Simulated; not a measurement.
Reactions of CH3BF2 (`CB(F)F`).

Program: an electronic-structure code. Geometries: PBE0-D4/def2-TZVP. ΔE: electronic, gas phase. CCSD(T)/CBS is the MP2 limit (def2-TZVPP, def2-QZVPP) plus CCSD(T) − MP2 in def2-TZVPP, frozen cores. This one scheme is used for every species. Elements past krypton have def2 core potentials. For Ga, Ge, Sn outer-core shells are correlated without core-valence functions, which leaves a few kJ/mol of doubt a bond. Scalar relativity is left out up to krypton. Each species was taken in one conformer, which may not be the lowest.

(1) Order these by ΔE at CCSD(T)/CBS, lowest first. (Estimate.)
A. `CB(F)F` + `CC(C)[O][GaH][OH]` → `CC(C)B(F)F` + `C[O][GaH][OH]`
B. `CB(F)F` + `N[SiH](F)P` → `NB(F)F` + `C[SiH](F)P`
C. `CB(F)F` + `CN[SiH2]C=O` → `CNB(F)F` + `C[SiH2]C=O`
D. `CB(F)F` + `[CH3][Ge][O][SiH3]` → `CB(F)O[SiH3]` + `[CH3][Ge][F]`
E. `CB(F)F` + `C=N` → `C=NB(C)F` + H–F
F. `CB(F)F` + `C=[N][SnH2][CH3]` → `C=NB(C)F` + `[CH3][SnH2][F]`
G. `CB(F)F` + `C#C[Si](F)(F)F` → `FB(F)[Si](F)(F)F` + `C#CC`
H. `CB(F)F` + GeH₄ → `C[B](F)[GeH3]` + H–F

Largest T1 diagnostic: 0.015, for `C[O][GaH][OH]`.

Results:

(1) C (-55.5 kJ/mol), B (-31.5 kJ/mol), D (-0.6 kJ/mol), F (+14.1 kJ/mol), A (+44.5 kJ/mol), E (+77.5 kJ/mol), G (+109.6 kJ/mol), H (+169.8 kJ/mol).

Wall-clock times of runs on species here: PBE0-D4/def2-TZVP vibrational analysis (20 runs), 1.2 s to 7.9 min each. They ran on 2 to 4 threads of various AMD EPYC, Arm Neoverse and Intel Xeon processors (where recorded), plus one NVIDIA H100 GPU for one of the runs. Some shared hosts and GPUs; development build.
